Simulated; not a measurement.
Question: Spin polarisation of the 4d4 shell in the technetium ion Tc3+. Start: [Kr] 4d(up 2, down 2); electrons of 4d are moved from spin down to spin up, other shells keep equal spins. Method: scalar-relativistic Kohn-Sham, SCAN, spin-polarised, spherical densities, finite nucleus; meta-GGA in the generalised Kohn-Sham scheme; Fermi nuclear charge, rms radius of each element as measured or else 0.836 A^(1/3) + 0.57 fm; computed with a radial shooting solver on a logarithmic mesh with Libxc functionals. Estimate the energy gained and the exchange splitting at a moment of 3 Bohr magnetons.

Answer: At moment 3 the spin-polarisation energy is -2.418 eV and the 4d exchange splitting 3.332 eV, that is 1.111 eV per Bohr magneton; E = -I m^2/4 would give I = 1.075 eV.

Time and hardware: of two timed runs behind this, the shorter needed 0.19 s of wall time and the longer 0.2 s, on one thread (processor not recorded).
